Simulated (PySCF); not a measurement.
Compound: C₇H₉FO.
Structure used (PBE0-D3(BJ)/def2-SVP), in Å, numbered top down from 1:
```
atom  x, y, z in Å
C1     3.603    0.080   -0.231
C2     2.167   -0.130   -0.179
C3     0.969   -0.310   -0.143
C4    -0.474   -0.507   -0.084
F5    -0.794   -1.750   -0.624
C6    -1.315    0.534   -0.817
C7    -2.669    0.309   -0.166
O8    -2.383    0.044    1.192
C9    -1.071   -0.443    1.327
H10    3.847    1.032   -0.726
H11    4.041    0.100    0.779
H12    4.093   -0.729   -0.795
H13   -0.928    1.540   -0.594
H14   -1.289    0.372   -1.903
H15   -3.186   -0.550   -0.632
H16   -3.332    1.185   -0.223
H17   -0.479    0.228    1.973
H18   -1.060   -1.456    1.764
```

Level of theory: PySCF, PBE0-D3(BJ)/def2-SVP geometry optimisation, gas phase.

Masses are those of the commonest isotopes; rigid-rotor values at the optimised geometry. The values belong to one conformer with, in the numbering `[CH3:1][C:2]#[C:3][C@:4]1([F:5])[CH2:6][CH2:7][O:8][CH2:9]1`, C3–C4–C6–C7 -162°, C4–C6–C7–O8 38°, C6–C7–O8–C9 -24°, C7–O8–C9–C4 -1°.

**Question.** What are A, B and C (MHz)?

**Answer.** Ia = 135.94, Ib = 578.44, Ic = 592.21 u·Å²; 505379 MHz·u·Å²/I gives A = 3718, B = 873.7, C = 853.4 MHz.

**Question.** What kind of rotor is it?

**Answer.** A near-prolate asymmetric top: κ = (2 × 873.7 − 3718 − 853.4)/(3718 − 853.4) = -0.99.

**Question.** What does the inertial defect say?

**Answer.** Not planar: Δ = Ic − Ia − Ib = -122.16 u·Å². For a rigid frame Δ = −2 Σ m c², so Σ m c² = 61.08 u·Å² lies off the ab plane: 15.60 from hydrogen and 45.48 from heavier atoms. The atom farthest from that plane is 1.97 Å away.

**Question.** Give the other two planar moments, Paa and Pbb, and the rms extents of the mass along the axes.

**Answer.** Paa = Σ m a² = (Ib + Ic − Ia)/2 = 517.35 and Pbb = Σ m b² = (Ia + Ic − Ib)/2 = 74.85 u·Å². With the mass M = 128.06 u, the rms extents √(P/M) along a, b and c are 2.01, 0.76, 0.69 Å.

**Question.** Where do the levels up to J = 2 lie, in K?

**Answer.** Above 0(0,0), as E/k:
J = 1: 1(0,1) 0.083, 1(1,1) 0.219, 1(1,0) 0.220
J = 2: 2(0,2) 0.249, 2(1,2) 0.384, 2(1,1) 0.387, 2(2,1) 0.797, 2(2,0) 0.797

**Question.** Predict some low-J microwave lines.

**Answer.** The dipole components are |μa| = 2.14 D, |μb| = 0.80 D, |μc| = 1.46 D. The squared components, which scale the intensities, stand as 1.00 : 0.14 : 0.47 (a : b : c). Some lines, for components of 0.1 D or more:

```tsv
type	branch	J(Ka,Kc)	MHz	lower level (cm⁻¹)
b	R	2(0,2) ← 1(1,1)	610	0.152
b	R	3(0,3) ← 2(1,2)	2357	0.267
c	Q	2(1,2) ← 2(0,2)	2824	0.173
a	R	2(1,1) ← 1(1,0)	3474	0.153
b	R	1(1,1) ← 0(0,0)	4571	0.000
a	R	3(2,2) ← 2(2,1)	5181	0.554
b	R	3(1,3) ← 2(0,2)	7975	0.173
c	R	3(1,2) ← 2(0,2)	8096	0.173
b	Q	3(2,2) ← 3(1,3)	8624	0.439
c	R	2(2,0) ← 1(1,0)	12007	0.153
b	Q	3(3,1) ← 3(2,2)	14271	0.726
c	R	3(3,0) ← 2(2,0)	19452	0.554
```

**Question.** Estimate the classical rotational partition function at 50 K, 200 K and 500 K.

**Answer.** Point group C1, symmetry number σ = 1; q = (√π/σ)·√((kT/h)³/(ABC)), k/h = 20836.6 MHz/K: 35800 at 50 K, 286000 at 200 K, 1130000 at 500 K.

PBE0-D3(BJ)/def2-SVP frequencies: not computed here. Constants of a rigid frame at the computed geometry: no zero-point averaging, no centrifugal distortion. A rigid rotor knows nothing of internal rotation, which can split or shift real lines.

Time and hardware: the PBE0-D3(BJ)/def2-SVP geometry optimisation behind this (18 atoms in its input) needed 4.9 min on one thread (processor not recorded).
